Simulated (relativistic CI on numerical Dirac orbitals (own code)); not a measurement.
**No⁶⁷⁺: q coefficients and field-shift factors**

Method of calculation: Dirac-Coulomb-Breit CI, orbitals from a KLI potential per configuration, derivatives by finite differences, unscaled Slater integrals, QED left out (own radial code, finite nucleus).

Configurations in the expansion (outside the closed core [Ar] 3d10): 4s2 4p5, 4s2 4p4 4d, 4s 4p6, 4s2 4p3 4d2, 4s2 4p4 4f, 4s 4p5 4d, 4s2 4p3 4f2, 4s 4p5 4f. Levels of other configurations are missing.

With x = (α/α₀)² − 1 an excitation energy changes as ω = ω₀ + qx; K = 2q/ω₀ is the relative enhancement. Terms are leading LS components, so labels can repeat. The field-shift factor is F = δν/δ⟨r²⟩ for the transition from the lowest level.

Lowest level 4s2 4p5 2P°_3/2.

```csv
Level,ω₀ (cm⁻¹),q (cm⁻¹),K,F (GHz/fm²)
4s2 4p4 4d 4D_3/2,2095285,157400,0.15,184
4s2 4p4 4d 4D_5/2,2140584,168200,0.157,184
4s2 4p4 4d 4P_1/2,2146496,168000,0.157,150
4s2 4p4 4d 2F_7/2,2155360,156000,0.145,178
4s2 4p4 4d 2D_3/2,2273323,167200,0.147,187
4s2 4p4 4d 2F_7/2,2944659,1.04e+06,0.706,298
4s2 4p4 4d 4F_9/2,2954485,1.038e+06,0.703,296
4s2 4p4 4d 2P_1/2,3023725,1.062e+06,0.703,171
4s2 4p4 4d 2D_5/2,3131193,1.045e+06,0.668,313
4s2 4p4 4d 2P_3/2,3211506,1.061e+06,0.661,298
4s2 4p4 4d 2D_5/2,3255887,1.066e+06,0.655,281
4s2 4p3 4d2 4F°_3/2,4218686,345200,0.164,319
4s2 4p3 4d2 2F°_5/2,4267413,355400,0.167,299
4s2 4p3 4d2 4D°_1/2,4268333,380600,0.178,248
4s2 4p3 4d2 2G°_7/2,4273478,346100,0.162,332
4s2 4p5 2P°_1/2,4355486,6.649e+06,3.05,-6440
4s2 4p3 4d2 2P°_3/2,4390366,363700,0.166,316
4s2 4p3 4d2 4G°_9/2,5055118,1.219e+06,0.482,448
4s2 4p3 4d2 2F°_7/2,5075106,1.223e+06,0.482,431
4s2 4p3 4d2 4D°_5/2,5131260,1.23e+06,0.48,440
4s2 4p3 4d2 2F°_5/2,5145602,1.221e+06,0.475,401
4s2 4p3 4d2 4P°_1/2,5147077,1.244e+06,0.483,361
4s2 4p3 4d2 4D°_3/2,5148571,1.241e+06,0.482,357
```

At this charge energies of transitions that change n are usually good to better than 1 %, and those within a shell (Δn = 0) to a few per cent.
